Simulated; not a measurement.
Re1.5+, 73.5 electrons, occupied as [Xe] 4f14 5d(up 3, down 2.5) (fractional occupations, a model configuration). All-electron calculation, scalar-relativistic Kohn-Sham, PBE, spin-polarised, spherical densities, finite nucleus; Fermi nuclear charge, rms radius 5.3698 fm. Program: a radial shooting solver on a logarithmic mesh with Libxc functionals.

Unscreened Slater integrals over Kohn-Sham orbitals (hartree). They are taken over the spin-up orbitals.

\begin{tabular}{lr}
integral & value \\ \hline
F0(5d,5d) & 0.49296 \\
F2(5d,5d) & 0.25113 \\
F4(5d,5d) & 0.16405 \\
F0(5d,4f) & 0.64668 \\
F2(5d,4f) & 0.14132 \\
F4(5d,4f) & 0.064936 \\
G1(5d,4f) & 0.051275 \\
G3(5d,4f) & 0.045174 \\
G5(5d,4f) & 0.035325 \\
F0(5d,5p) & 0.58034 \\
F2(5d,5p) & 0.27433 \\
G1(5d,5p) & 0.32099 \\
G3(5d,5p) & 0.19702 \\
F0(4f,4f) & 1.5857 \\
F2(4f,4f) & 0.77060 \\
F4(4f,4f) & 0.48705 \\
F6(4f,4f) & 0.35144 \\
F0(4f,5p) & 0.91277 \\
F2(4f,5p) & 0.28805 \\
G2(4f,5p) & 0.12299 \\
G4(4f,5p) & 0.10007 \\
F0(5p,5p) & 0.74347 \\
F2(5p,5p) & 0.40009 \\
\end{tabular}

Derived for the open shells (J is the average intra-shell exchange parameter used in DFT+U). 5d: Racah B = F2/49 - 5 F4/441 = 0.003265 hartree, C = 35 F4/441 = 0.01302 hartree, C/B = 3.99, F4/F2 = 0.653, J = (F2 + F4)/14 = 0.02966 hartree.

Run time: the calculation behind this took 0.3 s of wall time on one thread (processor not recorded).
